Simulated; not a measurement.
Reactions of `[NH2][Cd][SH]`.

Program: an electronic-structure code. Geometries: PBE0-D4/def2-TZVP. ΔE: electronic, gas phase. CCSD(T)/CBS adds triple-zeta CCSD(T) − MP2 to the extrapolated MP2 energy (def2 sets, frozen cores). Elements past krypton have def2 core potentials. For Cd, Ga outer-core shells are correlated without core-valence functions, which leaves a few kJ/mol of doubt a bond. Scalar relativity is left out up to krypton. Each species was taken in one conformer, which may not be the lowest.

**Question.** Order these by ΔE at CCSD(T)/CBS, lowest first. (Best estimate.)
A. `[NH2][Cd][SH]` + `Cc1cccc(O)c1` → `[CH3][Cd][SH]` + `Nc1cccc(O)c1`
B. `[NH2][Cd][SH]` + `[OH][Cd][Cl]` → `[OH][Cd][SH]` + `[NH2][Cd][Cl]`
C. `[NH2][Cd][SH]` + `C[N](C)[Ga]([NH2])[SH]` → `[SH][Cd][SH]` + `C[N](C)[Ga]([NH2])[NH2]`

**Answer.** C (-42.7 kJ/mol), B (-4.6 kJ/mol), A (+18.7 kJ/mol).

Largest T1 diagnostic: 0.015, for `[OH][Cd][SH]`.

Wall-clock times of runs on species here: PBE0-D4/def2-TZVP vibrational analysis (9 runs), 15 s to 4.1 min each. They ran on 2 to 4 threads of various AMD EPYC, Arm Neoverse and Intel Xeon processors (where recorded), plus one NVIDIA H100 GPU for 3 of the runs. Some shared hosts and GPUs; development build.
